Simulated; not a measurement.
All-electron atom: the oxygen ion O2+ in [He] 2s1 2p3 (not the ground configuration).

All-electron calculation, Dirac Kohn-Sham, LDA (Slater exchange, Perdew-Wang correlation), spin-unpolarised, spherical densities, finite nucleus; open shells fill j = l - 1/2 first; Fermi nuclear charge, rms radius 2.6991 fm. Program: a radial shooting solver on a logarithmic mesh with Libxc functionals.

Energy parts (eV):
total: -1963.003
kinetic: 1958.215
electron-nucleus: -4466.375
Hartree: 728.715
exchange-correlation: -183.558

Orbitals (lengths in bohr, moments of r in powers of bohr; <r^-3> diverges for s and p1/2; r(90%) holds 90 % of the orbital's charge):
| orbital | occ. | eigenvalue (eV) | r(90%) | <r> | <r^2> | <r^-3> | small-component weight |
|---|---|---|---|---|---|---|---|
| 1s1/2 | 2 | -553.0134 | 0.359 | 0.2004 | 0.05424 | - | 7.68e-04 |
| 2s1/2 | 1 | -57.7705 | 1.63 | 1.037 | 1.280 | - | 1.03e-04 |
| 2p1/2 | 2 | -43.0402 | 1.68 | 1.007 | 1.267 | - | 9.14e-05 |
| 2p3/2 | 1 | -42.9881 | 1.68 | 1.008 | 1.270 | 7.142 | 9.13e-05 |
| 3s1/2 | 0 | -14.2081 | 4.60 | 3.114 | 11.09 | - | 2.34e-05 |
| 3p1/2 | 0 | -11.1234 | 5.18 | 3.444 | 13.74 | - | 1.97e-05 |
| 3p3/2 | 0 | -11.1159 | 5.19 | 3.446 | 13.76 | 1.026 | 1.97e-05 |
| 3d3/2 | 0 | -7.8301 | 5.87 | 3.752 | 16.59 | 0.07184 | 1.26e-05 |
| 3d5/2 | 0 | -7.8296 | 5.87 | 3.752 | 16.59 | 0.07179 | 1.26e-05 |

The highest occupied level is 2p3/2 at -42.988 eV. The electron density at the nucleus is 311 e/bohr^3. The density falls to 0.001 e/bohr^3 at r = 2.62 bohr. Summed over all electrons, <r^2> = 5.192 bohr^2, which gives a Langevin (diamagnetic) susceptibility term of -4.11 x 10^-6 cm^3/mol.

Time and hardware: the run behind this took 0.07 s on one thread (processor not recorded).
